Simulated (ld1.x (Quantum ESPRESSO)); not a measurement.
## Pseudopotential generation for thulium: ultrasoft, PBE, scalar-relativistic.

```json
{
 "Element": "Tm",
 "Generator": "ld1.x (Quantum ESPRESSO) 7.5",
 "Type": "ultrasoft",
 "Functional": "PBE",
 "Relativity": "scalar-relativistic",
 "Frozen core": "[Kr] 4d10",
 "Valence charge": "23",
 "Reference configuration": "4f13 5s2 5p6 5d0 6s2 6p0",
 "Partial waves": "5s (bound): rcut 2.00, rcutus 2.20 bohr; 6s (bound): rcut 2.00, rcutus 2.20 bohr; 5p (bound): rcut 2.20, rcutus 2.75 bohr; 6p (bound, empty): rcut 2.20, rcutus 2.75 bohr; 5d (bound, empty): rcut 1.85, rcutus 2.50 bohr; 5d channel at 3.95 Ry: rcut 1.85, rcutus 2.50 bohr; 4f (bound): rcut 0.80, rcutus 0.90 bohr; 4f channel at 2.85 Ry: rcut 0.80, rcutus 0.90 bohr",
 "Local potential": "all-electron potential smoothed inside 2.20 bohr (lloc = -1)",
 "Core correction": "Bessel-smoothed model core inside 0.60 bohr",
 "Augmentation charge": "PSQ, radius 0.85 bohr"
}
```

All-electron outer shells of the reference configuration (PBE, scalar-relativistic, ld1.x):

```tsv
shell	level (eV)	outermost node (bohr)	outermost maximum (bohr)
4p	-326.31	0.26	0.49
4d	-171.61	0.24	0.50
5s	-53.37	0.59	1.10
5p	-26.90	0.63	1.26
6s	-3.87	1.49	3.33
4f	-3.09	–	0.50
6p	-1.12	1.84	4.67
5d	-0.79	0.72	2.12
```

Results:

```
Configuration tests                       : test run stopped at test 4 of 7 (negative rho), 1 before it not solved; not counted: 4f12 5s2 5p6 5d0 6s0 6p0 (solver errors, printed error -5748 eV)
Lowest eigenvalue of the overlap operator : -7.64 (p channel); it is negative, so in a basis up to 400 Ry S is not positive definite and the file is unfit for use
Density cutoff estimated by the generator : 822 Ry
```

The ghost test of this file was not conclusive. Its overlap operator is not positive definite in a basis up to 400 Ry (lowest eigenvalue p -7.64), so the file is unfit for use: the generalised eigenproblem breaks down once the basis is large enough, and its test numbers describe a broken file.

Generation and tests took about 3.3 s on one core of a shared server CPU.
